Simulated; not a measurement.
Reactions of diethylamine (`CCNCC`).

Isolated molecules relaxed with PBE0-D4/def2-TZVP; ΔE leaves out vibrations. CBS: MP2 limit from def2 TZ/QZ plus the TZ coupled-cluster correction, frozen cores. This one scheme is used for every species. Functionals use def2-TZVPP. For Mg outer-core shells are correlated without core-valence functions, which leaves a few kJ/mol of doubt a bond. One conformer a species, not always the lowest.

```csv
reaction,ωB97M-V (kcal/mol),HF/CBS(def2) (kcal/mol),revPBE-D4 (kcal/mol)
`CCNCC` + `CCC(C)C(=O)O` → `CCOC(=O)C(C)CC` + `CCN`,1.3,0.1,2.0
`CCNCC` + H₂O → `CCO` + `CCN`,4.4,1.7,5.2
`CCNCC` + `C[CH2][MgH]` → `C[CH2][Mg][CH2]C` + `CCN`,-5.8,-3.8,-5.1
`CCNCC` + `CCCN` → `CCC(C)N` + `CCNC`,-1.8,-0.6,-1.8
`CCNCC` + `[SiH3]P` → `CC[SiH2]P` + `CCN`,-13.4,-11.2,-13.1
`CCNCC` + `CB(F)F` → `CCB(F)F` + `CCNC`,3.0,2.2,3.1
`CCNCC` + `N=C=C=O` → `CN=C=C=O` + `CCNC`,3.6,1.8,2.3
`CCNCC` + `ClCCl` → `CC(Cl)Cl` + `CCNC`,-3.6,-3.1,-3.4
```

**Question.** Give the CCSD(T)/CBS values in the same order. (Best estimate.)

**Answer.** The program gave: 1.5, 5.9, -8.2, -1.9, -13.5, 3.1, 3.9, -3.7 kcal/mol.

Largest T1 diagnostic: 0.019, for `N=C=C=O`.

Wall-clock times of runs on species here: PBE0-D4/def2-TZVP vibrational analysis (17 runs), 0.8 s to 4 min each. They ran on 2 to 4 threads of various AMD EPYC, Arm Neoverse and Intel Xeon processors (where recorded), plus one NVIDIA H100 GPU for one of the runs. Some shared hosts and GPUs; development build.
